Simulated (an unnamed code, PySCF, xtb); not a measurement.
Gas-phase reaction 4 R1 + R2 → 3 P1 + P2 + P3, each structure at its B3LYP-D3(BJ)/def2-TZVP stationary point, reached from a drawn start (curvature not checked).
P1: CH4 (SMILES C), charge 0, multiplicity 1.
R1: H2 (SMILES [H][H]), charge 0, multiplicity 1.
P2, HF (SMILES F) (charge 0, multiplicity 1, Z-matrix in Å and degrees):
```
F
H 1 0.9245
```
P3: SiH4 (SMILES [SiH4]), charge 0, multiplicity 1.
R2: C3H9FSi (SMILES C[Si](C)(C)F), charge 0, multiplicity 1.

P less R. No zero-point or thermal terms.

Frozen-core correlation throughout. CBS: X⁻³ extrapolation of the correlation energy, Hartree–Fock from the larger set.

Run with the unnamed code with Gaussian orbitals; PySCF for the D3/D4 terms; xtb for the GFN methods. All values are computed, each at the level named.

The comparison value is 0.575 eV (MP2/CBS(cc-pV(T+d)Z, cc-pV(Q+d)Z) + ΔCCSD(T)/cc-pV(T+d)Z). It is a level with limits of its own, not the exact answer.

Problem. Order these levels by how close they come to the comparison value for the reaction energy, closest first: B3LYP-D4/def2-TZVPP, GFN1-xTB, revPBE-D4/def2-TZVPP, HF/cc-pV(D+d)Z, SVWN5/def2-TZVPP. Give each level's value less the comparison value.

Solution. SVWN5/def2-TZVPP (0.013 eV), B3LYP-D4/def2-TZVPP (-0.081 eV), revPBE-D4/def2-TZVPP (0.105 eV), HF/cc-pV(D+d)Z (-1.043 eV), GFN1-xTB (-2.602 eV)
